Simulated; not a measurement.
Db, configuration [Rn] 5f14 6d3 7s1.75 7p0.25 (fractional occupations, a model configuration). All-electron calculation, scalar-relativistic Kohn-Sham, SCAN, spin-unpolarised, spherical densities, finite nucleus; meta-GGA in the generalised Kohn-Sham scheme; Fermi nuclear charge, rms radius 5.96 fm (estimated from 0.836 A^(1/3) + 0.57 fm). Program: a radial shooting solver on a logarithmic mesh with Libxc functionals.

Radial electron density D(r) = 4 pi r^2 rho(r):

```
   r/bohr * D(r) (the largest magnitude, 214, reaches the edge; | marks zero)
0.0006673 |      *
0.0007894 |        *
0.0009338 |          *
 0.001105 |            *
 0.001307 |               *
 0.001533 |                 *
 0.001814 |                    *
 0.002146 |                        *
 0.002538 |                           *
 0.003003 |                               *
 0.003552 |                                  *
 0.004202 |                                     *
 0.004971 |                                       *
  0.00588 |                                        *
 0.006956 |                                        *
 0.008228 |                                       *
 0.009733 |                                     *
  0.01142 |                                   *
  0.01351 |                                  *
  0.01598 |                                   *
  0.01891 |                                      *
  0.02237 |                                           *
  0.02646 |                                                 *
   0.0313 |                                                      *
  0.03702 |                                                      *
   0.0438 |                                                  *
  0.05181 |                                             *
  0.06129 |                                           *
   0.0725 |                                             *
  0.08576 |                                                   *
   0.1006 |                                                      *
    0.119 |                                                 *
   0.1408 |                                        *
   0.1666 |                                   *
   0.1971 |                                     *
   0.2331 |                                         *
   0.2758 |                                     *
   0.3262 |                          *
   0.3859 |                 *
   0.4565 |               *
     0.54 |               *
   0.6388 |              *
   0.7556 |           *
   0.8867 |        *
    1.049 |     *
    1.241 |   *
    1.468 |  *
    1.736 | *
    2.054 |*
     2.43 |*
    2.874 *
      3.4 *
    4.022 *
    4.758 *
    5.628 *
    6.605 *
    7.813 *
    9.242 *
    10.93 *
    12.93 *
     15.3 *
```

D(r) has 5 maxima, at r = 0.00632, 0.0345, 0.0990, 0.237, 0.549 bohr, and minima at 0.0138, 0.0613, 0.171, 0.468 bohr, inside which lie 1.80, 10.63, 30.26, 63.19 electrons.

Time and hardware: the run behind this took 0.23 s of wall time on one thread (processor not recorded).
